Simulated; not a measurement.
Reaction (formal exchange of groups at a C–N bond): `CCNC` + `CC[O][SnH3]` → `CC[O][SnH2][CH3]` + `CCN`

Gas-phase electronic energies from the program, PBE0-D4/def2-TZVP geometries. CCSD(T)/CBS adds triple-zeta CCSD(T) − MP2 to the extrapolated MP2 energy (def2 sets, frozen cores). Functionals use def2-TZVPP. B3LYP here is the variant with VWN-RPA as its local correlation; programs differ in this. Elements past krypton have def2 core potentials. For Sn outer-core shells are correlated without core-valence functions, which leaves a few kJ/mol of doubt a bond. Each species was taken in one conformer, which may not be the lowest.

Question: Is it downhill or uphill in electronic energy at CCSD(T)/CBS, and by how much? (Estimate.)

Answer: the program gave: Downhill: ΔE = -64.7 kJ/mol.

Question: What do these levels give: PBE0-D4, B3LYP-D4, ωB97M-V, B2PLYP, PBE, B3LYP, HF/def2-TZVPP, SCS-MP2/def2-TZVPP, CCSD(T)/def2-TZVPP, MP2/def2-QZVPP, SCS-MP2/def2-QZVPP, MP2/CBS(def2)? (Estimate.)

Answer: the program gave: PBE0-D4 -55.6, B3LYP-D4 -55.3, ωB97M-V -57.0, B2PLYP -58.4, PBE -56.2, B3LYP -55.5, HF/def2-TZVPP -49.5, SCS-MP2/def2-TZVPP -60.3, CCSD(T)/def2-TZVPP -59.4, MP2/def2-QZVPP -67.9, SCS-MP2/def2-QZVPP -63.2, MP2/CBS(def2) -70.1 kJ/mol.

Largest T1 diagnostic among the species: 0.013.

In def2-TZVPP, CCSD(T) changes the Hartree–Fock value by −9.9 kJ/mol (the triples alone add −1.1 kJ/mol) and MP2 changes it by −15.3 kJ/mol.

Wall-clock times of runs on species here (10 to 15 atoms): PBE0-D4/def2-TZVPP single point (4 runs), 1.2 to 16 s each on 2 to 4 threads, plus one NVIDIA H100 GPU for one of the runs; PBE0-D4/def2-TZVP vibrational analysis (3 runs), 47 s to 2.9 min each on 2 to 4 threads. They ran on AMD EPYC 7R13 or Arm Neoverse V1 (where recorded). Some hosts and some GPUs were shared, and the program was a development build.
